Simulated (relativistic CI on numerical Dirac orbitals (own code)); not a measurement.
**Energy levels of Ac³⁴⁺**

Computed by Dirac-Coulomb-Breit CI, separate exchange-only KLI orbitals for each configuration, a model potential for QED, unscaled Slater integrals (own radial code, finite nucleus).

CI space (outside the closed core [Ar] 3d10): 4s²4p⁶4d¹⁰4f⁹, 4s²4p⁶4d⁹4f¹⁰, 4s²4p⁶4d¹⁰4f⁸5s, 4s²4p⁶4d⁸4f¹¹, 4s²4p⁶4d¹⁰4f⁷5s², 4s²4p⁶4d¹⁰4f⁸5p, 4s²4p⁵4d¹⁰4f¹⁰, 4s²4p⁶4d¹⁰4f⁸5d, 4s4p⁶4d¹⁰4f¹⁰, 4p⁶4d¹⁰4f¹¹, 4s4p⁵4d¹⁰4f¹¹. Levels of other configurations are missing.

The lowest level is 4s²4p⁶4d¹⁰4f⁹ ⁶H°15/2, with 50 % of that term; Hund's rules for 4s²4p⁶4d¹⁰4f⁹ give ⁶H° with J = 15/2, in agreement.

```tsv
No.	Configuration	Term	J	E (cm⁻¹)	%	Landé g	jj configuration (%)
1	4s²4p⁶4d¹⁰4f⁹	⁶H°	15/2	0.0	50	1.238	4f7/2^3 (81)
2	4s²4p⁶4d¹⁰4f⁹	⁴F°	9/2	27413.8	42	1.244	4f7/2^3 (86)
3	4s²4p⁶4d¹⁰4f⁹	⁴G°	11/2	34141.9	40	1.257	4f7/2^3 (77)
4	4s²4p⁶4d¹⁰4f⁹	⁴D°	3/2	51624.7	29	1.191	4f7/2^3 (90)
5	4s²4p⁶4d¹⁰4f⁹	⁶H°	13/2	61932.7	71	1.225	4f5/2^5 4f7/2^4 (84)
6	4s²4p⁶4d¹⁰4f⁹	²D°	5/2	78320.3	24	1.037	4f7/2^3 (71)
7	4s²4p⁶4d¹⁰4f⁹	⁶F°	11/2	79872.9	43	1.303	4f5/2^5 4f7/2^4 (81)
8	4s²4p⁶4d¹⁰4f⁹	⁶F°	7/2	79883.8	25	1.213	4f7/2^3 (49)
9	4s²4p⁶4d¹⁰4f⁹	⁶H°	15/2	82102.0	31	1.103	4f5/2^5 4f7/2^4 (75)
10	4s²4p⁶4d¹⁰4f⁹	⁶H°	9/2	86482.9	29	1.173	4f5/2^5 4f7/2^4 (82)
11	4s²4p⁶4d¹⁰4f⁹	⁴F°	7/2	86816.0	27	1.086	4f5/2^5 4f7/2^4 (86)
12	4s²4p⁶4d¹⁰4f⁹	⁴D°	1/2	101770.7	49	0.032	4f5/2^5 4f7/2^4 (90)
13	4s²4p⁶4d¹⁰4f⁹	⁶F°	5/2	103421.0	41	1.242	4f5/2^5 4f7/2^4 (81)
14	4s²4p⁶4d¹⁰4f⁹	⁴K°	17/2	105978.9	48	1.104	4f5/2^5 4f7/2^4 (99)
15	4s²4p⁶4d¹⁰4f⁹	⁴M°	21/2	111378.0	66	1.102	4f5/2^5 4f7/2^4 (93)
16	4s²4p⁶4d¹⁰4f⁹	⁴L°	19/2	113258.3	53	1.101	4f5/2^5 4f7/2^4 (95)
17	4s²4p⁶4d¹⁰4f⁹	⁴P°	5/2	122223.1	26	1.093	4f5/2^5 4f7/2^4 (70)
18	4s²4p⁶4d¹⁰4f⁹	⁴H°	13/2	123395.3	28	1.078	4f5/2^5 4f7/2^4 (88)
19	4s²4p⁶4d¹⁰4f⁹	²H°	11/2	128125.8	23	1.061	4f5/2^5 4f7/2^4 (72)
20	4s²4p⁶4d¹⁰4f⁹	²H°	9/2	129093.4	25	1.048	4f5/2^5 4f7/2^4 (73)
21	4s²4p⁶4d¹⁰4f⁹	⁴P°	3/2	132581.7	33	1.463	4f5/2^5 4f7/2^4 (82)
22	4s²4p⁶4d¹⁰4f⁹	⁶P°	7/2	135685.2	31	1.338	4f5/2^5 4f7/2^4 (58)
23	4s²4p⁶4d¹⁰4f⁹	⁶H°	11/2	139932.2	45	1.166	4f5/2^4 4f7/2^5 (69)
24	4s²4p⁶4d¹⁰4f⁹	²K°	15/2	141561.8	33	1.053	4f5/2^5 4f7/2^4 (89)
25	4s²4p⁶4d¹⁰4f⁹	²H°	9/2	144352.7	33	0.958	4f5/2^5 4f7/2^4 (87)
26	4s²4p⁶4d¹⁰4f⁹	⁴F°	3/2	149667.0	48	0.690	4f5/2^5 4f7/2^4 (80)
27	4s²4p⁶4d¹⁰4f⁹	⁴G°	7/2	150110.7	35	0.993	4f5/2^5 4f7/2^4 (81)
28	4s²4p⁶4d¹⁰4f⁹	⁶F°	9/2	151996.4	32	1.258	4f5/2^4 4f7/2^5 (81)
29	4s²4p⁶4d¹⁰4f⁹	⁴F°	5/2	152362.2	29	0.900	4f5/2^5 4f7/2^4 (86)
30	4s²4p⁶4d¹⁰4f⁹	⁴G°	11/2	159462.4	29	1.130	4f5/2^5 4f7/2^4 (61)
31	4s²4p⁶4d¹⁰4f⁹	²I°	13/2	162991.4	39	1.040	4f5/2^5 4f7/2^4 (77)
32	4s²4p⁶4d¹⁰4f⁹	⁴I°	15/2	167479.8	30	1.049	4f5/2^4 4f7/2^5 (87)
33	4s²4p⁶4d¹⁰4f⁹	⁴F°	5/2	169452.8	24	1.166	4f5/2^4 4f7/2^5 (77)
34	4s²4p⁶4d¹⁰4f⁹	²F°	7/2	169937.8	39	1.152	4f5/2^4 4f7/2^5 (73)
35	4s²4p⁶4d¹⁰4f⁹	⁶F°	3/2	171551.6	43	1.137	4f5/2^4 4f7/2^5 (70)
36	4s²4p⁶4d¹⁰4f⁹	²L°	17/2	172362.5	38	1.043	4f5/2^5 4f7/2^4 (53)
37	4s²4p⁶4d¹⁰4f⁹	⁴H°	13/2	175987.6	33	1.124	4f5/2^4 4f7/2^5 (58)
38	4s²4p⁶4d¹⁰4f⁹	⁴K°	17/2	182053.9	38	1.073	4f5/2^4 4f7/2^5 (93)
39	4s²4p⁶4d¹⁰4f⁹	⁴I°	11/2	183541.1	22	1.071	4f5/2^4 4f7/2^5 (48)
40	4s²4p⁶4d¹⁰4f⁹	⁴M°	19/2	184061.1	69	1.071	4f5/2^4 4f7/2^5 (96)
41	4s²4p⁶4d¹⁰4f⁹	⁴G°	9/2	185710.0	29	1.040	4f5/2^5 4f7/2^4 (56)
42	4s²4p⁶4d¹⁰4f⁹	⁶P°	5/2	186322.8	31	1.127	4f5/2^4 4f7/2^5 (66)
43	4s²4p⁶4d¹⁰4f⁹	⁶P°	7/2	186517.5	27	1.301	4f5/2^4 4f7/2^5 (64)
44	4s²4p⁶4d¹⁰4f⁹	⁴P°	1/2	186780.5	66	1.622	4f5/2^4 4f7/2^5 (84)
45	4s²4p⁶4d¹⁰4f⁹	²I°	13/2	189864.3	29	1.033	4f5/2^5 4f7/2^4 (62)
46	4s²4p⁶4d¹⁰4f⁹	²G°	7/2	191537.6	26	1.054	4f5/2^5 4f7/2^4 (45)
47	4s²4p⁶4d¹⁰4f⁹	⁴K°	15/2	194753.1	44	1.066	4f5/2^4 4f7/2^5 (67)
48	4s²4p⁶4d¹⁰4f⁹	²H°	9/2	198308.8	25	0.974	4f5/2^5 4f7/2^4 (59)
49	4s²4p⁶4d¹⁰4f⁹	⁴I°	13/2	200885.6	35	1.011	4f5/2^4 4f7/2^5 (85)
50	4s²4p⁶4d¹⁰4f⁹	²H°	11/2	203267.1	26	1.107	4f5/2^4 4f7/2^5 (49)
51	4s²4p⁶4d¹⁰4f⁹	⁶P°	3/2	205066.0	42	1.510	4f5/2^4 4f7/2^5 (87)
52	4s²4p⁶4d¹⁰4f⁹	²O°	21/2	206129.2	38	1.036	4f5/2^4 4f7/2^5 (90)
53	4s²4p⁶4d¹⁰4f⁹	²M°	19/2	206796.4	43	1.044	4f5/2^4 4f7/2^5 (96)
54	4s²4p⁶4d¹⁰4f⁹	⁴F°	7/2	208642.9	25	1.149	4f5/2^5 4f7/2^4 (49)
55	4s²4p⁶4d¹⁰4f⁹	⁴I°	15/2	211388.8	39	1.073	4f5/2^4 4f7/2^5 (63)
56	4s²4p⁶4d¹⁰4f⁹	⁴P°	5/2	211844.0	25	1.117	4f5/2^5 4f7/2^4 (46)
57	4s²4p⁶4d¹⁰4f⁹	⁴F°	9/2	211884.9	38	1.083	4f5/2^4 4f7/2^5 (75)
58	4s²4p⁶4d¹⁰4f⁹	⁴F°	7/2	212362.5	44	1.011	4f5/2^4 4f7/2^5 (79)
59	4s²4p⁶4d¹⁰4f⁹	⁴K°	11/2	213861.7	38	0.955	4f5/2^4 4f7/2^5 (77)
60	4s²4p⁶4d¹⁰4f⁹	⁴G°	5/2	213993.6	37	0.885	4f5/2^4 4f7/2^5 (77)
61	4s²4p⁶4d¹⁰4f⁹	⁴G°	9/2	216549.6	50	1.058	4f5/2^4 4f7/2^5 (69)
62	4s²4p⁶4d¹⁰4f⁹	⁴P°	3/2	218861.1	31	1.333	4f5/2^5 4f7/2^4 (80)
63	4s²4p⁶4d¹⁰4f⁹	⁴I°	11/2	221536.7	25	1.044	4f5/2^4 4f7/2^5 (60)
64	4s²4p⁶4d¹⁰4f⁹	⁴F°	5/2	221815.5	29	1.106	4f5/2^5 4f7/2^4 (61)
65	4s²4p⁶4d¹⁰4f⁹	⁴K°	15/2	223909.1	39	1.026	4f5/2^4 4f7/2^5 (61)
66	4s²4p⁶4d¹⁰4f⁹	²L°	17/2	224633.9	54	1.033	4f5/2^4 4f7/2^5 (83)
67	4s²4p⁶4d¹⁰4f⁹	²H°	11/2	228403.1	39	1.078	4f5/2^4 4f7/2^5 (53)
68	4s²4p⁶4d¹⁰4f⁹	²O°	23/2	231412.3	100	1.039	4f5/2^4 4f7/2^5 (100)
69	4s²4p⁶4d¹⁰4f⁹	²P°	3/2	231864.6	26	1.125	4f5/2^5 4f7/2^4 (58)
70	4s²4p⁶4d¹⁰4f⁹	⁴H°	13/2	232698.8	45	1.119	4f5/2^4 4f7/2^5 (58)
```

Energies count from the lowest computed level; ° marks odd parity. Filled j subshells are mostly left out of the jj labels.

The mean weight of the leading LS term, summed over parents, in these 70 levels is 38 %, and that of the leading jj configuration (from the same eigenvectors) 74 %, so jj coupling describes them better and the LS labels are nominal.

At this charge energies of transitions that change n are usually good to better than 1 %, and those within a shell (Δn = 0) to a few per cent. Terms inside the open d or f shell come out 10 to 20 % too wide with unscaled integrals.

LS names give the leading component of a level, which can be under half, so a name can repeat, a term be missing and a line seem to break the LS rules.

The run behind this took 21 s of wall time on one thread (processor not recorded).
